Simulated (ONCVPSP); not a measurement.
**Configuration tests for Cm (Z = 96) (ONCV)**

ONCVPSP 4.0.1 input, shortened (lines: element, Z, core and valence counts, functional; n l f; lmax; l rc ep ncon nbas qcut; lloc lpopt rc5 dvloc0; l nproj debl; icmod fcfact rcfact), PBE, scalar-relativistic:

```
  Cm 96.00   13    3        4      upf
    1    0    2.00
    2    0    2.00
    2    1    6.00
    3    0    2.00
    3    1    6.00
    3    2   10.00
    4    0    2.00
    4    1    6.00
    4    2   10.00
    4    3   14.00
    5    0    2.00
    5    1    6.00
    5    2   10.00
    5    3    7.00
    6    0    2.00
    6    1    6.00
    3
    0    2.15    0.00    4    8    4.90
    1    2.25    0.00    4    7    7.60
    2    2.05    0.13    3    8    5.30
    3    1.25    0.00    4    8   14.00
    3    5    1.25    0.00
    0    2    0.30
    1    2    3.10
    2    3    1.70
    3    0    3.40
    3    4.25    1.40
```

In the s channel the program set the typed energies aside and used -2.944, 0.050 Ha. In the d channel the program set the typed energies aside and used 0.050, 1.750, 3.450 Ha.

Energies are relative to the spin-unpolarised reference configuration 5f7 6s2 6p6; without spin polarisation the order of configurations can differ from experiment. Not all tests gave a result: 1 of 4 tests not solved or not reliable.

```
valence configuration  charge  ΔE all-electron (eV)  error AE − PS (meV)
  5f7 6s2 6p6 6d1 7s1      +1               -31.568                  +19
      5f7 6s2 6p6 6d1      +2               -18.736                 +3.3
      5f8 6s2 6p6 7s1      +1               -35.698                  -65
```

Levels in the configuration 5f7 6s2 6p6 6d1:

```
level  all-electron (eV)  pseudo (eV)
   5f            -20.657      -20.705
   6s            -69.968      -70.025
   6p            -39.802      -39.792
   6d            -14.524      -14.514
```

Note: ghosts flagged at negative energy: s at -293.9 eV, p at -141.7 eV; GHOST(+) flagged for d at 121.4 eV. A true bound ghost makes a file unfit for plane-wave use.

Timing: the ONCVPSP run behind this needed 7.5 s (wall time) on one thread (processor not recorded).
